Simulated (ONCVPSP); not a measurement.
# Building the ONCV potential for Rh (LDA (Perdew-Zunger), scalar-relativistic).

Rh (Z = 45), optimised norm-conserving Vanderbilt (ONCV), made with ONCVPSP 4.0.1 (LDA (Perdew-Zunger), scalar-relativistic). Core [Kr], reference 4d8 (charge +1). Waves: s scattering state at 0.36 Ha: rc 1.60 bohr, ncon 4, nbas 9, qcut 4.2 1/bohr, 2 projectors, debl 3.9 Ha; p scattering state at 0.27 Ha: rc 2.15 bohr, ncon 4, nbas 8, qcut 3.2 1/bohr, 2 projectors, debl 1.8 Ha; 4d: rc 2.10 bohr, ncon 4, nbas 9, qcut 6.5 1/bohr, 2 projectors, debl 2 Ha. Local part: polynomial inside 1.55 bohr (lpopt 5, dvloc0 0 Ha). Core correction: none.

All-electron outer shells of the reference configuration (LDA (Perdew-Zunger), scalar-relativistic, ld1.x):

```json
{"shell": "4d", "level (eV)": "-13.85", "outermost node (bohr)": "0.46", "outermost maximum (bohr)": "1.15"}
```

Question: Does this generation succeed?

Answer: No. ONCVPSP 4.0.1 stopped with "optimize: ERROR ps0norm > uunorm, code will stop": the continuity conditions at rc already need more norm inside rc than the all-electron wave has, so norm conservation cannot be met. It happened in the s channel.

The ONCVPSP run behind this lasted 0.47 s of wall time on one thread (processor not recorded).
